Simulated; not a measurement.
Pa47+, 44 electrons, occupied as [Kr] 4d8. Method: scalar-relativistic Kohn-Sham, r2SCAN, spin-polarised, spherical densities, finite nucleus; open shells are filled with parallel spins first (spin-orbit coupling, left out, can overturn this in heavy ions); meta-GGA in the generalised Kohn-Sham scheme; Fermi nuclear charge, rms radius 5.6995 fm; computed with a radial shooting solver on a logarithmic mesh with Libxc functionals.

Radial electron density D(r) = 4 pi r^2 rho(r):

```
   r/bohr * D(r) (the largest magnitude, 178, reaches the edge; | marks zero)
0.0005514 |  *
0.0006217 |  *
0.0007009 |   *
0.0007903 |    *
 0.000891 |     *
 0.001005 |     *
 0.001133 |       *
 0.001277 |        *
  0.00144 |         *
 0.001624 |           *
 0.001831 |             *
 0.002048 |               *
 0.002309 |                 *
 0.002603 |                   *
 0.002935 |                      *
 0.003309 |                        *
 0.003731 |                           *
 0.004207 |                              *
 0.004743 |                                *
 0.005348 |                                   *
 0.006029 |                                     *
 0.006798 |                                      *
 0.007665 |                                       *
 0.008642 |                                        *
 0.009744 |                                       *
  0.01099 |                                       *
  0.01239 |                                     *
  0.01397 |                                    *
  0.01575 |                                   *
  0.01775 |                                   *
  0.02002 |                                   *
  0.02257 |                                     *
  0.02525 |                                        *
  0.02846 |                                            *
  0.03209 |                                                *
  0.03618 |                                                    *
   0.0408 |                                                      *
    0.046 |                                                      *
  0.05186 |                                                   *
  0.05848 |                                                *
  0.06593 |                                            *
  0.07434 |                                          *
  0.08382 |                                           *
   0.0945 |                                              *
   0.1066 |                                                 *
   0.1201 |                                                  *
   0.1355 |                                               *
   0.1527 |                                       *
   0.1722 |                              *
   0.1942 |                       *
   0.2189 |                    *
   0.2468 |                    *
   0.2783 |                      *
   0.3113 |                      *
   0.3509 |                  *
   0.3957 |             *
   0.4461 |       *
    0.503 |   *
   0.5672 | *
   0.6395 *
    0.721 *
   0.8129 *
   0.9166 *
    1.033 *
```

D(r) has 4 maxima, at r = 0.00878, 0.0428, 0.116, 0.292 bohr, and minima at 0.0176, 0.0768, 0.228 bohr, inside which lie 1.85, 10.96, 29.13 electrons.

Cost: the run behind this needed 0.17 s of wall time on one thread (processor not recorded).
